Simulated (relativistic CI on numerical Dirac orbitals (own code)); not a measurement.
## At II: sensitivity of the levels to the model

Base calculation: Dirac-Coulomb-Breit CI, orbitals from a KLI potential per configuration, model QED (radiative potential, 1s self-energy scaled to tabulated hydrogen-like ionisation energies), valence Slater integrals scaled by 0.85, P86 correlation energy added to each configuration.

Configurations in the expansion (outside the closed core [Xe] 4f14 5d10): 6s²6p⁴, 6s²6p³6d, 6s6p⁵, 6s²6p³7s, 6s²6p³7p, 6s²6p³8s, 6p⁶, 6s²6p³7d, 6s²6p³8p, 6s²6p³5f, 6s²6p³6f, 6s6p⁴6d, 6s²6p³8d, 6s²6p³5g, 6s²6p²6d², 6s²6p6d³, 6s²6p6d²7s, 6s²6p6d²7p, 6s²6p6d²8s, 6s²6p6d²7d. Double excitations out of closed p, d and f shells are left out; levels of such configurations are missing from the list, as are those of other unlisted configurations, and high levels can miss mixing partners. These lack a partner that the ground configuration has and come out too high: 6s²6p³8p, 6s²6p³5f, 6s²6p³6f, 6s6p⁴6d, 6s²6p³8d.

Variants: (1) valence Slater integrals scaled by 0.75; (2) no correlation estimate; (3) QED terms removed; (4) Breit term removed. Shifts of the energy above 6s²6p⁴ ³P2, in cm⁻¹, for the lowest level and the first level of each name with at least 55 % of one term (blank where a level changes its place among those of its configuration and J or its character, or is not in the variant):

```
        Level      Base    Δ(1)     Δ(2)   Δ(3)    Δ(4)
   6s²6p⁴ ³P2       0.0     0.0      0.0    0.0     0.0
   6s²6p⁴ ³P1   24036.9  +307.5    -20.7   -8.4  +355.9
   6s²6p⁴ ¹D2   30167.6  -419.2    -26.3   -7.1  +362.5
6s²6p³6d ⁵D°0   85316.6    +6.1  -3779.8   -6.6   +62.0
 6s²6p³7p ³P0   98262.1  -724.5  -5338.2  -26.0   +21.4
6s²6p³7s ³D°3  103266.2  -540.9  -4360.8  -92.0  +387.6
6s²6p³6d ³F°4  113252.6  -308.7  -3034.0  -17.0  +313.1
6s²6p³6d ³G°5  114913.6  -407.5  -3789.3  -16.7  +446.0
6s²6p³6d ¹G°4  115978.5  -575.3  -3796.6  -13.9
```

Correlation outside the listed configurations is missing or only estimated: errors of thousands of cm⁻¹ between configurations and terms are usual at this charge. Rates and lifetimes follow the computed energies and can be off by large factors. The fine structure of a lone outer electron comes out too small, for d and f at times inverted, and misplaced configurations move strength between like terms.

Ionisation energy from the two ground configurations alone: base 17.88 eV; valence Slater integrals scaled by 0.75 17.89 eV; no correlation estimate 16.76 eV; Breit term removed 17.89 eV. The NIST ASD value (semi-empirical) is 17.88 eV.

LS names give the leading component of a level, which can be under half, so a name can repeat, a term be missing and a line seem to break the LS rules.

Cost: 5 timed runs behind this took 3.8 to 4.4 s of wall time each (median 4.1 s), on one thread of Intel Xeon Platinum 8375C (Ice Lake). The hosts were shared with other jobs.
